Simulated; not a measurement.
Trend from Tl3+ to U3+: ionisation energy by Delta-SCF between NIST ground configurations, and size. All-electron calculation, scalar-relativistic Kohn-Sham, PBEsol, spin-unpolarised, spherical densities, finite nucleus; Fermi nuclear charge, rms radius of each element as measured or else 0.836 A^(1/3) + 0.57 fm. Program: a radial shooting solver on a logarithmic mesh with Libxc functionals.

| species | configuration | configuration of the ion | IE (eV) | NIST (eV) | kind | outermost | <r> outermost (bohr) | r at 0.001 e/bohr^3 (bohr) |
|---|---|---|---|---|---|---|---|---|
| Tl3+ | [Xe] 4f14 5d10 | [Xe] 4f14 5d9 | 51.815 | 51.14 | exp. | 5d | 1.34 | 3.20 |
| Pb3+ | [Xe] 4f14 5d10 6s1 | [Xe] 4f14 5d10 | 42.698 | 42.333 | exp. | 6s | 2.09 | 3.37 |
| Bi3+ | [Hg] | [Xe] 4f14 5d10 6s1 | 45.458 | 45.4 | exp. | 6s | 2.01 | 3.45 |
| Po3+ | [Hg] 6p1 | [Hg] | 34.625 | 36 | theory | 6p | 2.35 | 3.67 |
| At3+ | [Hg] 6p2 | [Hg] 6p1 | 37.189 | 39.650 | semi-emp. | 6p | 2.25 | 3.75 |
| Rn3+ | [Hg] 6p3 | [Hg] 6p2 | 39.674 | 37 | theory | 6p | 2.16 | 3.77 |
| Fr3+ | [Hg] 6p4 | [Hg] 6p3 | 42.103 | 39 | theory | 6p | 2.07 | 3.76 |
| Ra3+ | [Hg] 6p5 | [Hg] 6p4 | 44.495 | 41 | theory | 6p | 1.99 | 3.72 |
| Ac3+ | [Rn] | [Hg] 6p5 | 46.866 | 45 | semi-emp. | 6p | 1.92 | 3.68 |
| Th3+ | [Rn] 5f1 | [Rn] | 29.342 | 28.65 | exp. | 6p | 1.87 | 3.66 |
| Pa3+ | [Rn] 5f2 | [Rn] 5f1 | 31.094 | 30.9 | semi-emp. | 6p | 1.82 | 3.63 |
| U3+ | [Rn] 5f3 | [Rn] 5f2 | 32.723 | 37 | exp. | 6p | 1.78 | 3.59 |

Reference values: NIST Atomic Spectra Database (exp. = measured, semi-emp. = semi-empirical, theory = theoretical value adopted there). Spin polarisation and multiplet splitting are left out, so open shells lie too high by an amount that depends on their filling. Spin-orbit splitting is averaged out at the scalar-relativistic level.

Beside tabulated values, note that spin-unpolarised runs miss the spin-polarisation part of the exchange energy of open shells, and scalar-relativistic runs lack spin-orbit coupling.

Time and hardware: 24 timed runs behind this took 0.13 to 0.18 s of wall time each (median 0.15 s), on one thread (processor not recorded).
